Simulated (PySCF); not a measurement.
aniline (C₆H₇N), singlet, geometry from GFN2-xTB. Base run: PBE0/3-21G (PySCF).

The PySCF input:
```python
from pyscf import gto, scf, dft

mol = gto.Mole()
mol.atom = '''
    N     2.26898850   -0.34589154    0.26581677
    C     0.91756321   -0.12718200    0.07978234
    C     0.32384857    1.05784892    0.51488921
    C    -1.03918263    1.24264988    0.39414758
    C    -1.83576132    0.25579586   -0.16255361
    C    -1.25309513   -0.92291663   -0.59783701
    C     0.10910245   -1.11615687   -0.48096117
    H     2.68780582   -1.05943881   -0.30846466
    H     2.83930297    0.47425910    0.39407885
    H     0.94292242    1.83040004    0.94949780
    H    -1.48309267    2.16698132    0.73495964
    H    -2.90066566    0.40457570   -0.25771264
    H    -1.86492136   -1.69850304   -1.03570909
    H     0.56087799   -2.03726852   -0.82217146
'''
mol.basis = '3-21g'
mol.verbose = 4
mol.build()

mf = dft.RKS(mol)
mf.xc = 'pbe0'
mf.kernel()
mf.analyze()
```

The base run was repeated with changes; each row names its change, and settings that it needs were set with it.

```
change                             ΔE vs base (mEh)  fitting functions  dipole (D)
---------------------------------  ----------------  -----------------  ----------
base                                          0.000                  -        2.01
auxbasis = even-tempered beta=2.0               [?]                [?]        2.01
auxbasis = def2-tzvp-ri                      -0.230                637        2.01
auxbasis = def2-universal-jkfit              -0.241                653        2.01
auxbasis = cc-pvtz-ri                           [?]                [?]        2.01
auxbasis = even-tempered beta=1.6            -6.131                637        2.01
auxbasis = cc-pvqz-jkfit                     -0.052               1099        2.01
auxbasis = even-tempered beta=3.0               [?]                [?]         [?]
auxbasis = cc-pvtz-jkfit                     -0.080                763        2.01
auxbasis = cc-pvdz-jkfit                     -0.066                651        2.01
```

Some entries are withheld; supply them.


- auxbasis = even-tempered beta=2.0, ΔE vs base (mEh): -7.829
- auxbasis = even-tempered beta=2.0, fitting functions: 448
- auxbasis = cc-pvtz-ri, ΔE vs base (mEh): -0.329
- auxbasis = cc-pvtz-ri, fitting functions: 777
- auxbasis = even-tempered beta=3.0, ΔE vs base (mEh): -12.134
- auxbasis = even-tempered beta=3.0, fitting functions: 287
- auxbasis = even-tempered beta=3.0, dipole (D): 2.02

A fitting set is made for a task (jfit for Coulomb, jkfit for Coulomb and exchange, ri for correlation) and for a family of orbital bases.
